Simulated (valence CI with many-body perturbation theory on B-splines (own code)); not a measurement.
## Ds79+: calculated level list

Computed by configuration interaction combined with many-body perturbation theory (CI+MBPT): three valence electrons over a frozen Dirac-Fock core [Ar] 3d10, a basis of 11 s, 11 p, 10 d, 8 f, 5 g, 2 h functions for each j, with the one-electron correlation potential Σ1, the two-electron term Σ2, the three-electron term Σ3, Breit, model QED; selected CI, second order for the rest, scaled by the run's own slope (own B-spline code, finite nucleus).

The last digits are not significant, and no measured levels were compared; by estimate large intervals hold to a few tenths of a per cent, small ones and those within an open d or f shell to about a per cent.

Levels 136 to 174 of 174, with energies above the lowest level, (4s^2 4p1/2) J=1/2. "Leading %" is the weight of the configuration and term that name the level; weights of strongly mixed levels are sums over their largest components and can fall short. In the jj column 3d3/2^4 stands for four electrons in 3d with j = 3/2. Lifetimes count E1, E2, E3, M1 and M2 decay at the calculated energies, and are blank where another channel may lead or the interval is too uncertain; long ones can be off by a factor of two.

| No. | Configuration | Term | J | E (eV) | Leading % | Second component | g | Lifetime | Leading jj |
| --- | --- | --- | --- | --- | --- | --- | --- | --- | --- |
| 136 | 4s.4d.4f | 2P° | 3/2 | 2989.4 | 34 | 24 % 4s.4d.4f 4D° | 1.271 | 32.3 fs | 4s 4d3/2 4f5/2 (96 %) |
| 137 | 4s.4d.4f | 4D° | 1/2 | 2991.4 | 48 | 41 % 4s.4d.4f 2P° | 0.485 | 29.3 fs | 4s 4d3/2 4f5/2 (96 %) |
| 138 | 4s.4d.4f | 4F° | 7/2 | 3015.1 | 34 | 22 % 4s.4d.4f 2G° | 1.124 | 39.9 fs | 4s 4d3/2 4f7/2 (97 %) |
| 139 | 4s.4d.4f | 4G° | 9/2 | 3015.6 | 32 | 23 % 4s.4d.4f 4F° | 1.140 | 35.9 fs | 4s 4d3/2 4f7/2 (97 %) |
| 140 | 4s.4d.4f | 4P° | 5/2 | 3021.2 | 34 | 30 % 4s.4d.4f 4D° | 1.310 | 39.0 fs | 4s 4d3/2 4f7/2 (98 %) |
| 141 | 4p3 | 2P° | 3/2 | 3024.3 | 50 | 28 % 4p3 2D° | 1.311 | 16.1 fs | 4p3/2^3 (99 %) |
| 142 | 4s.4d.4f | 4H° | 11/2 | 3026.3 | 51 | 35 % 4s.4d.4f 2H° | 1.122 | 34.7 fs | 4s 4d3/2 4f7/2 (93 %) |
| 143 | 4s.4d.4f | 2G° | 7/2 | 3027.4 | 31 | 28 % 4s.4d.4f 2F° | 1.091 | 32.5 fs | 4s 4d3/2 4f7/2 (93 %) |
| 144 | 4s.4p.5s | 4P° | 1/2 | 3028.9 | 84 | 16 % 4s.4p.5s 2P° | 2.329 | 11.3 fs | 4s 4p1/2 5s (100 %) |
| 145 | 4s.4d.4f | 2H° | 9/2 | 3030.2 | 58 | 19 % 4s.4d.4f 4H° | 0.965 | 37.4 fs | 4s 4d3/2 4f7/2 (94 %) |
| 146 | 4s.4d.4f | 2F° | 5/2 | 3034.7 | 34 | 24 % 4s.4d.4f 2D° | 1.135 | 30.4 fs | 4s 4d3/2 4f7/2 (94 %) |
| 147 | 4p.4d2 | 4D° | 7/2 | 3038.5 | 37 | 27 % 4p.4d2 2F° | 1.229 | 160 fs | 4p1/2 4d5/2^2 (94 %) |
| 148 | 4s.4d.4f | 2P° | 3/2 | 3039.3 | 31 | 22 % 4s.4d.4f 2D° | 1.167 | 38.5 fs | 4s 4d3/2 4f7/2 (76 %) |
| 149 | 4p.4d2 | 2G° | 9/2 | 3040.0 | 37 | 24 % 4p.4d2 4G° | 1.116 | 241 fs | 4p1/2 4d5/2^2 (94 %) |
| 150 | 4s.4p.5s | 4P° | 3/2 | 3041.8 | 57 | 42 % 4s.4p.5s 2P° | 1.544 | 10.4 fs | 4s 4p1/2 5s (99 %) |
| 151 | 4p.4d2 | 2P° | 3/2 | 3044.2 | 20 | 19 % 4p.4d2 2D° | 1.257 | 81.9 fs | 4p1/2 4d5/2^2 (78 %) |
| 152 | 4p.4d2 | 2F° | 5/2 | 3044.4 | 38 | 28 % 4p.4d2 2D° | 1.078 | 246 fs | 4p1/2 4d5/2^2 (96 %) |
| 153 | 4s.4p.5s | 2P° | 1/2 | 3051.7 | 94 | 6 % 4s.4p.5s 4P° | 0.756 | 11.6 fs | 4s 4p1/2 5s (100 %) |
| 154 | 4p.4d2 | 2P° | 1/2 | 3059.1 | 69 | 21 % 4p.4d2 4D° | 0.646 | 245 fs | 4p1/2 4d5/2^2 (97 %) |
| 155 | 4s.4d.4f | 4G° | 9/2 | 3122.3 | 50 | 29 % 4s.4d.4f 2G° | 1.122 | 284 fs | 4s 4d5/2 4f5/2 (98 %) |
| 156 | 4s.4d.4f | 4G° | 7/2 | 3122.6 | 32 | 32 % 4s.4d.4f 4F° | 1.114 | 263 fs | 4s 4d5/2 4f5/2 (99 %) |
| 157 | 4s.4d.4f | 4D° | 5/2 | 3124.6 | 39 | 34 % 4s.4d.4f 4F° | 1.142 | 260 fs | 4s 4d5/2 4f5/2 (98 %) |
| 158 | 4s.4p.5p | 4D | 1/2 | 3128.6 | 70 | 20 % 4s.4p.5p 2P | 0.306 | 16.5 fs | 4s 4p1/2 5p1/2 (100 %) |
| 159 | 4s.4d.4f | 4D° | 3/2 | 3128.9 | 46 | 24 % 4s.4d.4f 4P° | 1.135 | 254 fs | 4s 4d5/2 4f5/2 (99 %) |
| 160 | 4s.4d.4f | 2H° | 11/2 | 3132.8 | 48 | 30 % 4s.4d.4f 4H° | 1.130 | 266 fs | 4s 4d5/2 4f5/2 (92 %) |
| 161 | 4s.4d.4f | 4P° | 1/2 | 3133.0 | 80 | 19 % 4s.4d.4f 4D° | 2.121 | 264 fs | 4s 4d5/2 4f5/2 (100 %) |
| 162 | 4s.4d.4f | 2G° | 7/2 | 3135.5 | 61 | 8 % 4s.4d.4f 4G° | 0.959 | 233 fs | 4s 4d5/2 4f5/2 (95 %) |
| 163 | 4p.4d.4f | 4I | 9/2 | 3139.8 | 59 | 30 % 4p.4d.4f 2H | 0.803 | 4.52 ps | 4p1/2 4d3/2 4f5/2 (100 %) |
| 164 | 4s.4d.4f | 2F° | 5/2 | 3140.3 | 54 | 22 % 4s.4d.4f 2D° | 0.945 | 247 fs | 4s 4d5/2 4f5/2 (98 %) |
| 165 | 4s.4p.5p | 4D | 3/2 | 3141.8 | 38 | 35 % 4s.4p.5p 2D | 1.100 | 12.5 fs | 4s 4p1/2 5p1/2 (100 %) |
| 166 | 4s.4d.4f | 2D° | 3/2 | 3144.2 | 52 | 26 % 4s.4d.4f 4P° | 1.034 | 243 fs | 4s 4d5/2 4f5/2 (94 %) |
| 167 | 4s.4d.4f | 2H° | 9/2 | 3145.8 | 68 | 14 % 4s.4d.4f 4H° | 0.942 | 227 fs | 4s 4d5/2 4f5/2 (96 %) |
| 168 | 4s.4d.4f | 2P° | 1/2 | 3150.7 | 71 | 21 % 4s.4d.4f 4D° | 0.631 | 231 fs | 4s 4d5/2 4f5/2 (97 %) |
| 169 | 4s.4p.5p | 4P | 1/2 | 3153.9 | 44 | 31 % 4s.4p.5p 2S | 1.901 | 16.1 fs | 4s 4p1/2 5p1/2 (100 %) |
| 170 | 4p.4d.4f | 4G | 5/2 | 3155.5 | 42 | 35 % 4p.4d.4f 2F | 0.785 | 206 fs | 4p1/2 4d3/2 4f5/2 (100 %) |
| 171 | 4s.4d.4f | 4H° | 13/2 | 3160.2 | 100 |  | 1.218 | 533 fs | 4s 4d5/2 4f7/2 (100 %) |
| 172 | 4p.4d.4f | 4H | 7/2 | 3160.8 | 48 | 34 % 4p.4d.4f 2G | 0.800 | 411 fs | 4p1/2 4d3/2 4f5/2 (99 %) |
| 173 | 4p.4d.4f | 2D | 3/2 | 3164.8 | 41 | 27 % 4p.4d.4f 4F | 0.829 | 258 fs | 4p1/2 4d3/2 4f5/2 (99 %) |
| 174 | 4s.4d.4f | 4F° | 9/2 | 3165.7 | 63 | 32 % 4s.4d.4f 2G° | 1.237 | 389 fs | 4s 4d5/2 4f7/2 (99 %) |

Where two levels of one J and parity lie close, their mixing, g and order are uncertain.

Cost: the run behind this took 1.8 min of wall time on one thread of Arm Neoverse V1. The host was shared with other jobs.
